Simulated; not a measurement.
Gas-phase electronic energies from the program, PBE0-D4/def2-TZVP geometries. CCSD(T)/CBS is the MP2 limit (def2-TZVPP, def2-QZVPP) plus CCSD(T) − MP2 in def2-TZVPP, frozen cores. DFT in def2-TZVPP. B3LYP here is the variant with VWN-RPA as its local correlation; programs differ in this. Each species was taken in one conformer, which may not be the lowest.

Consider the redistribution: `C[N](C)[AlH][Cl]` + `B[SiH](C)C` → `C[SiH](C)[AlH][Cl]` + `BN(C)C`.

CCSD(T)/CBS gives -90.8 kJ/mol.

Q: Another level gave -89.8 kJ/mol. Which?
A. ωB97X-V/def2-TZVPP
B. PBE0-D4/def2-TZVPP
C. B3LYP/def2-TZVPP
D. PBE/def2-TZVPP

A: A. ωB97X-V -89.8, PBE -105.4, PBE0-D4 -101.0, B3LYP -94.5 kJ/mol.

Largest T1 diagnostic among the species: 0.012.

From PBE to PBE0 (25 % exact exchange), in def2-TZVPP and without D4, ΔE moves by +3.8 kJ/mol. In def2-TZVPP, CCSD(T) changes the Hartree–Fock value by −10.9 kJ/mol (the triples alone add −2.9 kJ/mol) and MP2 changes it by −9.2 kJ/mol.

CCSD(T)/CBS has its own doubt, a few kJ/mol and more with outer-core shells, so smaller differences from it don't rank the levels.

Wall times of runs on species here (12 to 13 atoms): PBE0-D4/def2-TZVPP single point (4 runs), 1.8 to 6 s each; PBE0-D4/def2-TZVP vibrational analysis (2 runs), 2.5 to 5 min each. They ran on 2 to 4 threads of various Arm Neoverse and Intel Xeon processors (where recorded). Some hosts were shared, so the times are rough. The program was a development build.
